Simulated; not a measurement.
The numbers below are computed, except where a source is named.
All-electron atom: the silicon ion Si+ in [Ne] 3s2 3p1.

Level of theory: scalar-relativistic Kohn-Sham, exchange-only LDA, spin-polarised, spherical densities, point nucleus; open shells are filled with parallel spins first (a radial shooting solver on a logarithmic mesh with Libxc functionals).

Energy parts (hartree):
| part | energy |
|---|---|
| total | -287.53616 |
| kinetic | 288.67165 |
| electron-nucleus | -685.03410 |
| Hartree | 127.16631 |
| exchange | -18.34003 |

Orbitals (lengths in bohr, moments of r in powers of bohr; r(90%) holds 90 % of the orbital's charge):
1s up: occ. 1; eigenvalue (hartree) -65.62584; r(90%) 0.200; <r^4> 0.0007297; <r^2> 0.01679
1s down: occ. 1; eigenvalue (hartree) -65.62196; r(90%) 0.200; <r^4> 0.0007296; <r^2> 0.01679
2s up: occ. 1; eigenvalue (hartree) -5.38085; r(90%) 0.901; <r^4> 0.2831; <r^2> 0.3902
2s down: occ. 1; eigenvalue (hartree) -5.37573; r(90%) 0.900; <r^4> 0.2815; <r^2> 0.3895
2p up: occ. 3; eigenvalue (hartree) -3.79673; r(90%) 0.908; <r^4> 0.3036; <r^2> 0.3677
2p down: occ. 3; eigenvalue (hartree) -3.79028; r(90%) 0.907; <r^4> 0.3005; <r^2> 0.3666
3s up: occ. 1; eigenvalue (hartree) -0.67852; r(90%) 3.13; <r^4> 40.32; <r^2> 4.946
3s down: occ. 1; eigenvalue (hartree) -0.62794; r(90%) 3.13; <r^4> 40.99; <r^2> 4.956
3p up: occ. 1; eigenvalue (hartree) -0.41134; r(90%) 3.83; <r^4> 90.73; <r^2> 7.219
3p down: occ. 0; eigenvalue (hartree) -0.36136; r(90%) 3.91; <r^4> 99.51; <r^2> 7.456
4s up: occ. 0; eigenvalue (hartree) -0.15351; r(90%) 8.28; <r^4> 2008; <r^2> 36.32
4s down: occ. 0; eigenvalue (hartree) -0.13267; r(90%) 8.97; <r^4> 2747; <r^2> 42.13
3d up: occ. 0; eigenvalue (hartree) -0.12159; r(90%) 7.05; <r^4> 1052; <r^2> 23.09
3d down: occ. 0; eigenvalue (hartree) -0.08935; r(90%) 8.80; <r^4> 2521; <r^2> 34.81

The highest occupied level is 3p up at -11.193 eV. Summed over all electrons, <r^2> = 20.14 bohr^2, which gives a Langevin (diamagnetic) susceptibility term of -15.9 x 10^-6 cm^3/mol. Spin moment in Bohr magnetons: 1. For comparison, the ionisation energy in NIST's Atomic Spectra Database is 16.346 eV (measured). In exact Kohn-Sham theory the highest level is minus the ionisation energy, but local and semilocal functionals leave it too shallow, through self-interaction and a potential that decays too fast; potentials with the right tail come closer.

Timing: the calculation behind this needed 0.11 s (wall time) on one thread (processor not recorded).
